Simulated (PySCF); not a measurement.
Al2(mu-OMe)2(H)4 (C2H10Al2O2), SMILES [O](C)[AlH2].C[O][AlH2] (of the two monomers; the molecule is their bridged dimer), neutral, multiplicity 1.

Coordinates come from a PBE-D3(BJ)/def2-SVP optimisation. The isomer is the one that the SMILES or the coordinates give; other isomers of the formula were not compared.

Level of theory: PBE0/def2-TZVP (PySCF).

Isolated molecule, no solvent.

The total energy is -717.27283 hartree, the point group comes out as C2h and the highest occupied level comes out as -7.69 eV. The lowest empty level is -0.45 eV and the orbital gap comes out as 7.24 eV. The dipole moment is 0.00 D. The quadrupole, principal values (traceless, Buckingham form, about the centre of nuclear charge) comes out as -11.93, -9.24, 21.17 D·Å. The mean static polarisability comes out as 84.0 bohr³ (12.45 Å³). The polarisability, principal values comes out as 76.2, 84.0, 91.9 bohr³.
